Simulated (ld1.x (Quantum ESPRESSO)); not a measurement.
Logarithmic derivatives: ruthenium (Ru), PAW

ld1.x (Quantum ESPRESSO) 7.5 input, shortened:

```
&input
   title='Ru', zed=44., rel=1, dft='REVPBE', iswitch=3,
   config='[Kr] 4d7 5s1 5p0'
 /
 &inputp
   pseudotype=3, lpaw=.true., tm=.true., lloc=-2, rcloc=1.15,
   nlcc=.true., new_core_ps=.true., rcore=1.25,
   which_augfun='PSQ', rmatch_augfun_nc=.true.
 /
6
5S  1  0   1.00   0.00  2.40  3.05  0.0
5S  1  0   0.00   1.30  2.40  3.05  0.0
5P  2  1   0.00   0.00  4.00  4.20  0.0
5P  2  1   0.00   4.45  4.00  4.20  0.0
4D  3  2   7.00   0.00  1.15  1.55  0.0
4D  3  2   0.00   0.30  1.15  1.55  0.0
 &test
   configts(1)='4d7 5s1 5p0'
 /
```

The phase is arctan(r·u′/u) with u = r·R(r), unwrapped; energies in Ry, scanned from -2 to 5 Ry. A pole is an energy at which the radial function vanishes at the test radius. The pseudo phase is shifted by a multiple of π to meet the all-electron one at the reference energy, and phase errors are pseudo minus all-electron; the curves can meet again beyond the range given. Levels narrower than the energy grid can be missing from the lists of poles.

**Question.** For each channel, where are the poles, and over which energies does the pseudopotential scatter like the atom?

**Answer.**

```
channel  radius (bohr)  reference energy (Ry)  poles, all-electron      poles, pseudo  unbroken range about the reference energy with phases within 0.05 rad  phase error 1 Ry above the reference energy (rad)
      s           4.53                  -0.30          -0.07, 2.30        -0.07, 2.30                                                              below 3.6                                             -0.000
      p           4.53                  -0.06           0.44, 2.94         0.42, 2.84                                                              below 0.9                                             -0.047
      d           4.53                  -0.38    -0.36, 1.40, 4.19  -0.36, 1.40, 4.17                                                        the whole range                                             -0.000
```

Note: ghost state, extra bound levels that the all-electron valence spectrum of the same l lacks: s at -709.8 eV (p not tested). A true bound ghost makes a file unfit for plane-wave use. Its overlap operator is not positive definite in a basis up to 400 Ry (lowest eigenvalue p -0.03), so the file is unfit for use: the generalised eigenproblem breaks down once the basis is large enough, and its test numbers describe a broken file.

Phases in the d channel:

| E (Ry) | all-electron | pseudo |
| --- | --- | --- |
| -2.00 | 1.418 | 1.418 |
| -1.76 | 1.408 | 1.408 |
| -1.52 | 1.396 | 1.396 |
| -1.28 | 1.381 | 1.381 |
| -1.04 | 1.361 | 1.361 |
| -0.80 | 1.331 | 1.331 |
| -0.56 | 1.266 | 1.266 |
| -0.32 | -1.723 | -1.723 |
| -0.08 | -1.904 | -1.904 |
| 0.16 | -2.081 | -2.081 |
| 0.40 | -2.627 | -2.627 |
| 0.64 | -3.969 | -3.969 |
| 0.88 | -4.456 | -4.456 |
| 1.12 | -4.616 | -4.616 |
| 1.36 | -4.701 | -4.701 |
| 1.60 | -4.764 | -4.764 |
| 1.84 | -4.826 | -4.826 |
| 2.08 | -4.909 | -4.910 |
| 2.32 | -5.073 | -5.075 |
| 2.56 | -5.698 | -5.712 |
| 2.80 | -7.212 | -7.222 |
| 3.04 | -7.586 | -7.589 |
| 3.28 | -7.705 | -7.707 |
| 3.52 | -7.766 | -7.767 |
| 3.76 | -7.805 | -7.806 |
| 4.00 | -7.834 | -7.836 |
| 4.24 | -7.859 | -7.861 |
| 4.48 | -7.883 | -7.885 |
| 4.72 | -7.907 | -7.910 |
| 4.96 | -7.936 | -7.941 |

Time and hardware: the run behind this took 1.1 s on one thread (processor not recorded).
